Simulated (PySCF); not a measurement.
# Correlation energy of Sr⁻ (strontium, charge -1)

[Kr] 4d1 5s2, 2D determinant. Computed with PySCF 2.14 in aug-cc-pwCVTZ-X2C (10s9p7d3f, 93 functions), with scalar relativity by spin-free X2C-1e. Frozen: [Kr]; 3 electrons correlated.

```json
{"level": "CCSD", "correlation energy (mhartree)": "-31.12"}
{"level": "(T)", "correlation energy (mhartree)": "-1.40"}
{"level": "CCSD(T)", "correlation energy (mhartree)": "-32.52"}
```

Diagnostics: T1 = 0.10, D1 = 0.2497, largest double amplitude 0.104.

The configuration of this anion was assumed by filling the next shell in order. It is not the known or likely ground configuration (Ca⁻, Sr⁻ and Ba⁻, for instance, bind a p electron), so these values are not the electron affinity of the element. T1 exceeds 0.03, a sign that the reference determinant is poor.

Cost of the coupled-cluster step: about 9 core-seconds, for 3 correlated electrons.
